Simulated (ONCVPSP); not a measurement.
**Nd: ONCV pseudisation with PBE, scalar-relativistic reference atom.**

ONCVPSP 4.0.1 was run on this input:

```
# ATOM AND REFERENCE CONFIGURATION
# atsym  z   nc   nv     iexc    psfile
  Nd 60.00   11    3        4      upf
#
#   n    l    f
    1    0    2.00
    2    0    2.00
    2    1    6.00
    3    0    2.00
    3    1    6.00
    3    2   10.00
    4    0    2.00
    4    1    6.00
    4    2   10.00
    5    0    2.00
    5    1    6.00
    4    3    4.00
    5    2    0.50
    6    0    1.50
#
# PSEUDOPOTENTIAL AND OPTIMIZATION
# lmax
    3
#
#   l,   rc,      ep,       ncon, nbas, qcut
    0    4.00    0.00    3    7    1.50
    1    3.70    0.11    4    9    2.50
    2    4.00    0.00    4    9    3.50
    3    1.70    0.00    3    8   11.40
#
# LOCAL POTENTIAL
# lloc, lpopt,  rc(5),   dvloc0
    4    4    1.30    4.00
#
# VANDERBILT-KLEINMAN-BYLANDER PROJECTORs
# l, nproj, debl
    0    3    3.80
    1    2    2.00
    2    1    0.80
    3    3    3.70
#
# MODEL CORE CHARGE
# icmod, fcfact, rcfact
    3    3.25    1.70
#
# LOG DERIVATIVE ANALYSIS
# epsh1, epsh2, depsh
   -2.00    5.00    0.02
#
# OUTPUT GRID
# rlmax, drl
    6.00    0.01
#
# TEST CONFIGURATIONS
# ncnf
    4
# nvcnf
#   n    l    f
    3
    4    3    4.00
    5    2    0.00
    6    0    2.00
#
    3
    4    3    4.00
    5    2    0.00
    6    0    1.00
#
    3
    4    3    4.00
    5    2    0.00
    6    0    0.00
#
    3
    4    3    4.00
    5    2    1.00
    6    0    0.00
#
```

Command:

```bash
oncvpsp.x < Nd.dat > Nd.out
```

Output (shortened: citation, most of the input echo, consistency checks and plot data are left out):

```
ONCVPSP  (Optimized Norm-Conservinng Vanderbilt PSeudopotential)
scalar-relativistic version 4.0.1

sratom123: lschfb convergence ERROR n,l,iter=   4   3   4
```

The run stopped because the all-electron bound-state solver failed for one shell.

The run took about 0.07 s on one core of a shared server CPU.
